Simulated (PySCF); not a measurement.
Molecule: `C=[CH][GaH2-][CH]1CC1`, [C5H10Ga]-.

Molfile (atoms numbered from 1):
```
C5H10Ga
     RDKit          3D

 16 16  0  0  0  0  0  0  0  0999 V2000
    2.6423   -0.7744   -0.0868 C   0  0  0  0  0  0  0  0  0  0  0  0
    2.2537    0.4925    0.1205 C   0  0  0  0  0  0  0  0  0  0  0  0
    0.4127    1.0982    0.7348 Ga  0  0  0  0  0  4  0  0  0  0  0  0
   -0.9863    0.3839   -0.5428 C   0  0  0  0  0  0  0  0  0  0  0  0
   -1.4648   -1.0409   -0.4196 C   0  0  0  0  0  0  0  0  0  0  0  0
   -2.3873    0.0892   -0.0697 C   0  0  0  0  0  0  0  0  0  0  0  0
    1.9595   -1.6192    0.0842 H   0  0  0  0  0  0  0  0  0  0  0  0
    3.6494   -1.0558   -0.4388 H   0  0  0  0  0  0  0  0  0  0  0  0
    3.0281    1.2525   -0.0899 H   0  0  0  0  0  0  0  0  0  0  0  0
    0.0506    0.4499    2.1810 H   0  0  0  0  0  0  0  0  0  0  0  0
    0.3931    2.7208    0.7877 H   0  0  0  0  0  0  0  0  0  0  0  0
   -0.9412    0.7400   -1.5817 H   0  0  0  0  0  0  0  0  0  0  0  0
   -1.6898   -1.6193   -1.3250 H   0  0  0  0  0  0  0  0  0  0  0  0
   -1.0613   -1.6518    0.3971 H   0  0  0  0  0  0  0  0  0  0  0  0
   -2.6214    0.2595    0.9884 H   0  0  0  0  0  0  0  0  0  0  0  0
   -3.2372    0.2748   -0.7395 H   0  0  0  0  0  0  0  0  0  0  0  0
  1  2  2  0
  2  3  1  0
  3  4  1  0
  4  5  1  0
  5  6  1  0
  6  4  1  0
  1  7  1  0
  1  8  1  0
  2  9  1  0
  3 10  1  0
  3 11  1  0
  4 12  1  0
  5 13  1  0
  5 14  1  0
  6 15  1  0
  6 16  1  0
M  CHG  1   3  -1
M  END
```

Geometry PBE0-D3(BJ)/def2-SVP throughout; GIAO in PySCF, gas phase, one conformer, non-relativistic; equivalent atoms averaged; basis pcSseg-1.

(1) How do the absolute shieldings σ depend on the functional? (a selection of nuclei; ppm; last column core-seconds on 1 thread of an x86-64 server CPU, shared host)

(2) Which nucleus among those listed moves most, in ppm?

Results:

(1) 
```tsv
functional	kind	C2	C1	C4	Ga3	H9	H8	H10/H11	H14/H15	H12	core-s
HF	Hartree–Fock	13.0	64.6	201.4	1701.8	24.65	26.19	28.77	31.96	33.40	9.5
LDA	LDA	-4.6	48.7	181.6	1442.9	23.22	24.61	27.11	30.85	31.75	19
PBE	GGA	4.1	54.7	181.6	1477.7	23.84	25.10	27.75	31.26	32.28	25
BLYP	GGA	-2.5	51.6	176.0	1468.7	24.13	25.41	27.97	31.44	32.48	26
BP86	GGA	4.1	54.6	180.9	1473.9	23.92	25.21	27.76	31.31	32.33	29
OPBE	GGA	18.6	64.2	186.9	1502.6	23.89	25.09	27.95	31.29	32.34	29
KT3	GGA	21.5	66.9	184.7	1539.2	24.40	25.45	28.16	31.47	32.54	48
PBE0	global hybrid	7.2	56.8	188.5	1541.2	23.97	25.32	27.98	31.39	32.51	33
```

(2) Ga3 (Ga bonded to 2 C, 2 H): from 1442.9 ppm with LDA to 1701.8 ppm with HF. The smallest spread is 1.11 ppm, at H14/H15. Proton shifts span only some 12 ppm, so a few tenths of a ppm matter as much there as several ppm in carbon.

Relativistic effects, spin–orbit coupling among them, are left out; they matter for Ga and for the light atoms bonded to it.
